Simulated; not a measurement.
AlMe2Br (C2H6AlBr): single points at one geometry.

```yaml
crystal:
  periodic: [false, false, false]
  atoms:
    - {symbol: Al, position_ang: [-0.312785, -0.533427, 0.000169]}
    - {symbol: C, position_ang: [1.632147, -0.624115, -0.001933]}
    - {symbol: H, position_ang: [2.039392, -0.197096, 0.931015]}
    - {symbol: H, position_ang: [2.053515, -0.026364, -0.828229]}
    - {symbol: H, position_ang: [2.011171, -1.652895, -0.094903]}
    - {symbol: C, position_ang: [-1.341062, 1.119940, 0.004052]}
    - {symbol: H, position_ang: [-1.187381, 1.670736, -0.940277]}
    - {symbol: H, position_ang: [-1.007945, 1.790884, 0.814173]}
    - {symbol: H, position_ang: [-2.421820, 0.949688, 0.121141]}
    - {symbol: Br, position_ang: [-1.465221, -2.497352, -0.005209]}
basis:
  gaussian: {orbitals: def2-SVP, initial_orbitals: start.molden}
hamiltonian: {xc: pbe, dispersion: d4}
scf: {omitted_lower_state_checks: [starts]}
output: {orbitals: {seedname: orbitals}}
```

The file start.molden holds the orbitals of an earlier run on this structure, at another level or in another basis.

```sh
$ dft run in.yaml --threads 4 --pin off --events-out ev --progress --plain --max-ram 3916MiB
```

It prints (some lines left out):

```
Functional definition: PBE
1202 factors; their error is unknown
mean field evaluation 1: about -78787.7456 eV, gradient 9.2e0 eV
mean field evaluation 2: about -78787.8966 eV, gradient 1.4e-1 eV
mean field evaluation 4: about -78787.8114 eV, gradient 1.7e-4 eV
mean field -78787.81135491 eV, -2895.3986629962 hartree, gradient 1.2e-5 eV, S^2 0.000000; 0 other end points of the search recorded, 0 dependent functions left out
reference -78787.81139281 eV, -2895.3986643892 hartree; 33, 33 occupied and 75, 75 virtual orbitals, 1202 factors
Total energy: -78787.99505032 eV, -2895.4054136779 hartree
Checks for a lower state left out: starts
```

It took 0.8 s on 4 threads of Intel Xeon Platinum 8488C on a shared host.

The first input with `gaussian: {orbitals: def2-TZVP, initial_orbitals: start.molden}`, `hamiltonian: {xc: pbe}`, `correlation: {method: rpa}` and without the key `output` (abridged; 3.4 s):

```
Functional definition: PBE
mean field -78801.12474777 eV, -2895.8879211596 hartree, gradient 2.0e-6 eV, S^2 0.000000
16 core orbitals not correlated: weight in the atoms' cores, before any rotation towards them, 1.000 or more for the frozen orbitals, at most 0.000 for the correlated occupied ones
Total energy: -78770.91578936 eV, -2894.7777624145 hartree
Checks for a lower state left out: starts
```

The first input with `gaussian: {orbitals: def2-TZVP, initial_orbitals: start.molden}`, `hamiltonian: {xc: pbe0, dispersion: d4}`, `output: {forces: true, orbitals: {seedname: orbitals}}` (abridged; 2.8 s):

```
Functional definition: PBE0
mean field -78804.69853070 eV, -2896.0192552599 hartree, gradient 1.5e-5 eV, S^2 0.000000
Total energy: -78804.85677569 eV, -2896.0250706563 hartree
Atom 0 force     0.018422     0.031408     0.000341 eV/Å
Atom 1 force     0.242919    -0.011031     0.001000 eV/Å
Atom 2 force    -0.101385    -0.105321    -0.229816 eV/Å
Atom 3 force    -0.107947    -0.147953     0.206655 eV/Å
Atom 4 force    -0.109345     0.271323     0.023976 eV/Å
Atom 5 force    -0.128214     0.206759    -0.001437 eV/Å
Atom 6 force    -0.037534    -0.136442     0.232353 eV/Å
Atom 7 force    -0.080784    -0.169779    -0.202969 eV/Å
Atom 8 force     0.289609     0.036672    -0.030087 eV/Å
Atom 9 force     0.014259     0.024365    -0.000017 eV/Å
Dipole moment:     0.227396     0.387543     0.000959 e Å
Checks for a lower state left out: starts
```

First input, but with `gaussian: {orbitals: 6-31G}`, `hamiltonian: {xc: hf}` (abridged; 0.5 s):

```
Functional definition: HF
mean field -78728.47411340 eV, -2893.2180595912 hartree, gradient 1.1e-5 eV, S^2 0.000000
Total energy: -78728.47411340 eV, -2893.2180595912 hartree
Checks for a lower state left out: starts
```

First input, but with `gaussian: {orbitals: def2-TZVP, initial_orbitals: start.molden}`, `hamiltonian: {xc: {name: r2SCAN0}, dispersion: d4}` (abridged; 3.3 s):

```
Functional definition: r2SCAN0
mean field -78815.86733409 eV, -2896.4297012142 hartree, gradient 2.2e-5 eV, S^2 0.000000
Total energy: -78815.92276332 eV, -2896.4317382006 hartree
Checks for a lower state left out: starts
```

First input, but with `gaussian: {orbitals: def2-TZVP, initial_orbitals: start.molden}`, `hamiltonian: {xc: hse06, dispersion: d4}` (abridged; 2.4 s):

```
Functional definition: HSE06
mean field -78804.51233986 eV, -2896.0124128728 hartree, gradient 8.8e-6 eV, S^2 0.000000
Total energy: -78804.66181945 eV, -2896.0179061466 hartree
Checks for a lower state left out: starts
```

The first input with `gaussian: {orbitals: def2-TZVP, initial_orbitals: start.molden}`, `correlation: {method: ccsd_t}` and without the key `hamiltonian` (abridged; 33 s):

```
Functional definition: HF
mean field -78741.34047621 eV, -2893.6908897033 hartree, gradient 8.3e-7 eV, S^2 0.000000
16 core orbitals not correlated: weight in the atoms' cores, before any rotation towards them, 0.999 or more for the frozen orbitals, at most 0.001 for the correlated occupied ones
second order -18.84213957 eV of doubles, -0.00000000 eV of singles
cycle   1  -19.48590545 eV  change   -6.4e-1 eV  update   8.1e-2
cycle   2  -19.93630184 eV  change   -4.5e-1 eV  update   2.2e-2
cycle   3  -19.98471126 eV  change   -4.8e-2 eV  update   9.2e-3
cycle   4  -19.98000277 eV  change    4.7e-3 eV  update   2.4e-3
cycle   5  -19.98016816 eV  change   -1.7e-4 eV  update   9.0e-4
cycle   6  -19.97987305 eV  change    3.0e-4 eV  update   2.5e-4
cycle   7  -19.97981183 eV  change    6.1e-5 eV  update   8.2e-5
cycle   8  -19.97985042 eV  change   -3.9e-5 eV  update   2.9e-5
perturbative correction -0.71130064 eV, -0.0261398164 hartree
Total energy: -78762.03162727 eV, -2894.4512754798 hartree
Checks for a lower state left out: starts
```

Geometry: PBE0-D4/def2-SVP.

The 6-31G sets use Cartesian d functions. HSE06 is defined as in plane-wave codes, on full-range PBE exchange. Correlated methods freeze 16 core orbitals; core or outer-core shells of Br are correlated, in sets that lack core-valence functions.
